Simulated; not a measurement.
Reactions of `CCNN`.

Computed with an electronic-structure code on PBE0-D4/def2-TZVP structures; ΔE is electronic, products minus reactants. CCSD(T)/CBS is the MP2 limit (def2-TZVPP, def2-QZVPP) plus CCSD(T) − MP2 in def2-TZVPP, frozen cores. This one scheme is used for every species. DFT in def2-TZVPP. B3LYP here is the variant with VWN-RPA as its local correlation; programs differ in this. Elements past krypton have def2 core potentials. For Sn, Ti outer-core shells are correlated without core-valence functions, which leaves a few kJ/mol of doubt a bond. Scalar relativity is left out up to krypton. One conformer a species, not always the lowest.

```
                                                            reaction  B3LYP-D4 (kJ/mol)  CCSD(T)/CBS(def2) (kJ/mol)
                               `CCNN` + `OB(O)S` → `CCSB(O)O` + `NN`                -16                         -17
                               `CCNN` + `FC1BN1` → `CN1BC1F` + `CNN`                 12                          18
`CCNN` + `[F][Ti]([F])([SH])[Cl]` → `C[S][Ti]([F])([F])[Cl]` + `CNN`                 10                          11
                        `CCNN` + `[OH][SnH3]` → `CC[O][SnH3]` + `NN`                 23                          26
```

Largest T1 diagnostic: 0.025, for `[F][Ti]([F])([SH])[Cl]`, so its coupled-cluster energy is less sure.

Wall-clock times of runs on species here: CCSD(T)/def2-QZVPP single point (3 runs), 1.9 to 3.7 min each. They ran on 2 to 4 threads of Arm Neoverse V1 (where recorded), plus one NVIDIA H100 GPU for one of the runs. Some shared hosts and GPUs; development build.
